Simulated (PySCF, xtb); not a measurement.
B(H)(OMe)(OiPr) (C4H11BO2), SMILES COBOC(C)C.

xtb 6.7.1 with GFN2-xTB at its own geometry gives an orbital gap of 7.16 eV and a dipole moment of 1.41 D.

The structure is a stationary point at B3LYP-D3(BJ)/def2-SVP. The values are those of a single conformer.

Q: What does M06-2X/def2-TZVP in PySCF give? (Estimate from the structure and the level; the computed values follow.)

A: gap 11.25 eV (levels -9.64 and 1.60 eV), dipole 1.50 D.
